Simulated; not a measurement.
GeH$_{4}$NO, SMILES `[NH][GeH2][OH]` radical. The species carries charge 0 and has multiplicity 2.

```xyz
7

N    -0.7784   -0.8853    0.9459
Ge    0.0588    0.0332   -0.4383
O     0.7251    1.5130    0.2718
H    -1.3252   -1.6680    0.5723
H     1.1872   -0.8691   -0.9826
H    -0.9016    0.5069   -1.5388
H     1.0340    1.3693    1.1698
```

Q: What are the harmonic wavenumbers in cm⁻¹ at PBE0-D4/def2-TZVP (finite differences of forces, unscaled)? (An estimate is asked.)

A: The calculation gave: 116, 220, 268, 459, 643, 655, 716, 759, 844, 886, 946, 2119, 2163, 3450, 3889.

Q: Is this a minimum?

A: Yes, all 15 modes are real.

Q: Give the ideal-gas thermochemistry at 298.15 K and 1 bar (rigid rotor, harmonic oscillator; point group C1, symmetry number 1).

A: Zero-point energy 108.4 kJ/mol; H(298) − E = 125.2 kJ/mol; entropy 311.7 J/(mol·K), of which translation 167.1, rotation 100.2, vibration 38.6, electronic 5.8; G(298) − E = 32.2 kJ/mol.

Wall-clock times of runs on this molecule (7 atoms): PBE0-D4/def2-TZVP relaxation, 17 s; PBE0-D4/def2-TZVP vibrational analysis, 53 s. They ran on 4 threads of Arm Neoverse V1. The hosts were shared, so the times are rough. The program was a development build.
